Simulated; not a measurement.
The numbers below are computed, except where a source is named.
Valence configurations of Pu III (all share [Rn]). Code: a radial shooting solver on a logarithmic mesh with Libxc functionals. Model: scalar-relativistic Kohn-Sham, SCAN, spin-polarised, spherical densities, finite nucleus; open shells are filled with parallel spins first (spin-orbit coupling, left out, can overturn this in heavy ions); meta-GGA in the generalised Kohn-Sham scheme; Fermi nuclear charge, rms radius 5.8948 fm. Energies are relative to 5f6; eigenvalues in eV for spin up.

| valence | E (eV) | moment (Bohr magnetons) | e(5f) | e(6d) | e(7p) | e(7s) |
|---|---|---|---|---|---|---|
| 5f6 | 0.000 | 6 | -16.261 | - | - | - |
| 5f5.5 6d0.5 | 1.588 | 6 | -17.945 | -14.360 | - | - |
| 5f5 6d0.5 7s0.5 | 3.347 | 6 | -20.472 | -15.747 | - | -16.327 |
| 5f5 6d1 | 3.652 | 6 | -19.687 | -15.101 | - | - |
| 5f5 7p1 | 8.665 | 6 | -22.689 | - | -12.069 | - |
| 5f4 6d2 | 9.398 | 6 | -23.352 | -16.514 | - | - |

NIST lists [Rn] 5f6 as the ground configuration; this level of theory agrees among the configurations tried. The energies are those of spherical high-spin densities, not of single terms. No valid solution was reached for [Rn] 5f4 7s2; [Rn] 5f4.5 7s1.5; [Rn] 5f5.5 7s0.5.

Time and hardware: 9 timed runs behind this (3 unconverged or failed) lasted 0.3 to 0.42 s of wall time each (median 0.37 s), on one thread (processor not recorded).
